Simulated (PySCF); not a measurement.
These are PBE-D3(BJ)/def2-TZVP // r2SCAN-D4/def2-SVP (PySCF) values and carry that method's errors. Gas-phase values, no solvent. One relaxed conformer stands for a flexible species; it need not be the lowest. 

Reference species: [Ag(CO)(H)] (neutral, multiplicity 1).

* **coordination number**: 2
* **HOMO**: -5.89 eV

Changed species: [Ag(CO)(OH)] (L = CO, X = OH; the reference has L = CO, X = H).

What does the change do to the coordination number and HOMO?

the coordination number is nearly the same; the HOMO rises by 0.09 eV, to -5.80 eV.
